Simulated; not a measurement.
Spin states of [TiCl4]+, started from a rough parent molecule geometry. Each multiplicity (2, 4) was relaxed separately from this start (or a copy with other small noise):

```xyz
5

Ti     0.0007    -0.0199    -0.0165
Cl     1.6936    -0.5400    -1.1639
Cl     0.6118     0.5039     1.9656
Cl    -0.9468     1.6871    -0.8558
Cl    -1.3593    -1.6312     0.0706
```

Charge 1. Energies are electronic, without zero-point terms. Only these multiplicities were tried. The multiplicity alone is fixed; the spatial state is the one that the search reached.

Task: Give the order of the spin states from B3LYP (VWN5)/def2-TZVP (unrestricted).

Result: Doublet < quartet. The doublet lies lowest; the quartet follows 54.7 kcal/mol above it.

```csv
state,ΔE (kcal/mol),<S²>,point group,bonding,Hessian
doublet,0.0,0.76,C2v,"same bonds, four-coordinate with largest angles of 115° and 115°",minimum
quartet,54.7,3.76,D2d,"same bonds, four-coordinate with largest angles of 130° and 130°, with a short Cl···Cl contact of 2.75 Å",very flat minimum (lowest mode 19 cm⁻¹; its symmetry is not resolved)
```

- doublet: distances Ti1–Cl2 2.127 Å, Ti1–Cl3 2.263 Å, Ti1–Cl4 2.263 Å, Ti1–Cl5 2.127 Å; angles at Ti1 77, 114, 115, 115, 115, 115°.
- quartet: distances Ti1–Cl2 2.312 Å, Ti1–Cl3 2.312 Å, Ti1–Cl4 2.312 Å, Ti1–Cl5 2.312 Å; angles at Ti1 73, 73, 130, 130, 130, 130°.
